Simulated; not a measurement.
Input (PBE/def2-TZVP):

Input:
```yaml
crystal:
  periodic: [false, false, false]
  atoms:
    - {symbol: Pb, position_ang: [-0.00000000, -0.00000000, -0.78916918]}
    - {symbol: Br, position_ang: [0.00000000, 0.00000000, 1.84891064]}
basis:
  gaussian:
    orbitals: def2-TZVP
hamiltonian:
  xc: {name: PBE}
magnetization: {spin_polarized: true, initial_magnetization: 1}
relax: {f_tol: 0.003, max_steps: 100}
```

Output:

```
Functional definition: PBE
integrals: 0.03 GiB planned
758 factors; their error is unknown
mean field: 0.29 GiB planned
mean field evaluation 1: about -75285.4521 eV, gradient 1.0e1 eV
mean field evaluation 2: about -75272.3456 eV, gradient 4.4e1 eV
mean field evaluation 4: about -75286.2476 eV, gradient 2.0e0 eV
mean field evaluation 8: about -75286.2678 eV, gradient 1.4e-2 eV
mean field evaluation 16: about -75286.2452 eV, gradient 5.3e-5 eV
mean field -75286.24523382 eV, -2766.7184814929 hartree, gradient 3.9e-5 eV, S^2 0.752083; 1 other end points of the search recorded, 0 dependent functions left out
the calculation of the forces begins
reference -75286.24526877 eV, -2766.7184827774 hartree; 29, 28 occupied and 69, 70 virtual orbitals, 758 factors
relax step   1: F+E_penalty+E_count = -75286.24523382 eV  Δ(F+E_penalty+E_count) = +0.000e0 eV  max|allowed force component| = 8.029e-2 eV/Å  Δτ_max = 0.0000 Å  (48 SCF iters, accepted)
these checks for a lower state are left out or cut short: starts, cluster_reference, orbital_swaps, neighbouring_geometries, increment
integrals: 0.03 GiB planned
758 factors; their error is unknown
mean field: 0.29 GiB planned
mean field evaluation 32: about -75286.2456 eV, gradient 3.8e-4 eV
mean field -75286.24557900 eV, -2766.7184941782 hartree, gradient 1.4e-5 eV, S^2 0.752059; 0 other end points of the search recorded, 0 dependent functions left out
the calculation of the forces begins
reference -75286.24561394 eV, -2766.7184954623 hartree; 29, 28 occupied and 69, 70 virtual orbitals, 758 factors
relax step   2: F+E_penalty+E_count = -75286.24557900 eV  Δ(F+E_penalty+E_count) = -3.452e-4 eV  max|allowed force component| = 2.227e-2 eV/Å  Δτ_max = 0.0059 Å  (31 SCF iters, accepted)
these checks for a lower state are left out or cut short: starts, cluster_reference, orbital_swaps, neighbouring_geometries, increment
integrals: 0.03 GiB planned
758 factors; their error is unknown
mean field: 0.29 GiB planned
mean field -75286.24560686 eV, -2766.7184952018 hartree, gradient 1.3e-5 eV, S^2 0.752064; 0 other end points of the search recorded, 0 dependent functions left out
the calculation of the forces begins
reference -75286.24564180 eV, -2766.7184964860 hartree; 29, 28 occupied and 69, 70 virtual orbitals, 758 factors
relax step   3: F+E_penalty+E_count = -75286.24560686 eV  Δ(F+E_penalty+E_count) = -2.785e-5 eV  max|allowed force component| = 3.993e-4 eV/Å  Δτ_max = 0.0013 Å  (32 SCF iters, accepted)
integrals: 0.03 GiB planned
758 factors; their error is unknown
mean field: 0.29 GiB planned
mean field evaluation 64: about -75286.2454 eV, gradient 7.4e-2 eV
mean field -75286.24560686 eV, -2766.7184952018 hartree, gradient 1.5e-5 eV, S^2 0.752064; 2 other end points of the search recorded, 0 dependent functions left out
the calculation of the forces begins
reference -75286.24564180 eV, -2766.7184964860 hartree; 29, 28 occupied and 69, 70 virtual orbitals, 758 factors
Total energy: -75286.24564180 eV, -2766.7184964860 hartree
Atom 0 at     0.000000     0.000000    -0.784572 Å, force    -0.000000     0.000000     0.000399 eV/Å
Atom 1 at    -0.000000    -0.000000     1.844313 Å, force    -0.000000     0.000000    -0.000399 eV/Å
Dipole moment:     0.000000    -0.000000    -0.678447 e Å
```
